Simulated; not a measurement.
A set of 12 reactions (germylene extrusion), with CCSD(T)/CBS values in kJ/mol:

```csv
reaction,ΔE
`[NH2][GeH2][CH2][SiH3]` → `C[SiH3]` + `[NH2][GeH]`,77.3
`[CH3][Ge]([Cl])([Cl])[Cl]` → `[Cl][Ge][Cl]` + `CCl`,192.3
`[NH2][GeH2][CH2][SiH3]` → `[GeH2]` + `NC[SiH3]`,263.6
`C/N=[CH]\[GeH3]` → `C=NC` + `[GeH2]`,146.4
`[SiH3][O][GeH3]` → `[SiH3][O][GeH]` + H₂,126.0
`[CH3][Ge]([F])([SiH3])[Cl]` → `[CH3][Ge][F]` + `[SiH3]Cl`,114.4
`C#[C][GeH2][SiH3]` → `C#C[SiH3]` + `[GeH2]`,169.5
`C#[C][GeH2][CH2]Cl` → `C#CCCl` + `[GeH2]`,201.1
`[CH3][Ge]([F])([SiH3])[Cl]` → `[F][Ge][Cl]` + `C[SiH3]`,64.9
`[CH3][Ge]([F])([SiH3])[Cl]` → `[CH3][Ge][Cl]` + `F[SiH3]`,63.0
`[CH3][Ge]([Cl])([Cl])[Cl]` → Cl₂ + `[CH3][Ge][Cl]`,431.0
`F[SiH2][CH2][GeH3]` → `C[SiH2]F` + `[GeH2]`,162.9
```

Isolated molecules relaxed with PBE0-D4/def2-TZVP; ΔE leaves out vibrations. CBS: MP2 limit from def2 TZ/QZ plus the TZ coupled-cluster correction, frozen cores. This one scheme is used for every species. DFT in def2-TZVPP. For Ge outer-core shells are correlated without core-valence functions, which leaves a few kJ/mol of doubt a bond. Scalar relativity is left out up to krypton. Each species was taken in one conformer, which may not be the lowest.

Q: Give the mean, mean absolute and largest difference (level minus CCSD(T)/CBS, kJ/mol) for: PBE-D4, ωB97X-V, r2SCAN, PBE0, HF/def2-TZVPP, MP2/def2-TZVPP, SCS-MP2/def2-TZVPP, CCSD/def2-TZVPP, CCSD(T)/def2-TZVPP, HF/def2-QZVPP, MP2/def2-QZVPP, SCS-MP2/def2-QZVPP, HF/CBS(def2), CCSD/CBS(def2). (Best estimate.)

A: the program gave:
```tsv
level	mean	mean absolute	largest
PBE-D4	-8.3	11.6	-21.8
ωB97X-V	6.1	7.0	17.2
r2SCAN	7.2	7.7	16.7
PBE0	-2.1	6.8	-14.2
HF/def2-TZVPP	-19.7	24.2	-39.9
MP2/def2-TZVPP	23.9	23.9	47.1
SCS-MP2/def2-TZVPP	9.0	9.0	25.9
CCSD/def2-TZVPP	5.6	6.9	16.8
CCSD(T)/def2-TZVPP	9.4	9.4	18.0
HF/def2-QZVPP	-21.9	25.6	-41.1
MP2/def2-QZVPP	17.7	17.7	35.1
SCS-MP2/def2-QZVPP	4.1	4.4	16.2
HF/CBS(def2)	-22.2	25.7	-41.2
CCSD/CBS(def2)	-3.8	4.2	-7.3
```

The largest T1 diagnostic in the set is 0.015, for `[NH2][GeH]` (customary mark 0.02).

CCSD(T)/CBS is a level of theory with its own doubt, and the functionals carry their triple-zeta basis error, so these figures describe this set and don't rank the functionals.

Wall-clock times of runs on species here (2 to 13 atoms): PBE-D4/def2-TZVPP single point (26 runs), 0.1 to 3.3 s each on 2 to 4 threads, plus one NVIDIA H100 GPU for one of the runs; wB97X-V/def2-TZVPP single point (26 runs), 0.15 to 11 s each on 2 to 4 threads, plus one NVIDIA H100 GPU for one of the runs; MP2/def2-QZVPP single point (17 runs), 3 to 36 s each on 2 to 4 threads, plus one NVIDIA H100 GPU for one of the runs; PBE0-D4/def2-TZVP vibrational analysis (22 runs), 0.15 s to 2.7 min each on 2 to 4 threads, plus one NVIDIA H100 GPU for one of the runs. They ran on various AMD EPYC, Arm Neoverse and Intel Xeon processors (where recorded). Some hosts and some GPUs were shared, and the program was a development build.
